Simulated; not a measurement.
Minus the highest occupied eigenvalue as an estimate of the ionisation energy, O to O7+. The LB94 potential has the -1/r tail that LDA and GGA lack but no energy functional. Calculated with a radial shooting solver on a logarithmic mesh with Libxc functionals: non-relativistic Kohn-Sham, LB94 model potential, spin-polarised, spherical densities, point nucleus; open shells are filled with parallel spins first.

species	configuration	HOMO	-e(HOMO) (eV)	<r> (bohr)	IE, NIST (eV)	kind
O	[He] 2s2 2p4	2p down	14.033	1.26	13.618	exp.
O+	[He] 2s2 2p3	2p up	33.708	1.08	35.121	exp.
O2+	[He] 2s2 2p2	2p up	53.305	0.980	54.936	semi-emp.
O3+	[He] 2s2 2p1	2p up	75.461	0.901	77.414	exp.
O4+	[He] 2s2	2s	111.28	0.935	113.90	exp.
O5+	[He] 2s1	2s up	137.04	0.894	138.12	semi-emp.
O6+	[He]	1s	724.34	0.198	739.33	theory
O7+	1s1	1s up	853.00	0.188	871.41	theory

Reference values: NIST Atomic Spectra Database (exp. = measured, semi-emp. = semi-empirical, theory = theoretical value adopted there). Open shells are spherical and high-spin; term and fine-structure splittings are not resolved.

Time and hardware: 8 timed runs behind this took 0.02 to 3.1 s of wall time each (median 0.06 s), on one thread (processor not recorded).
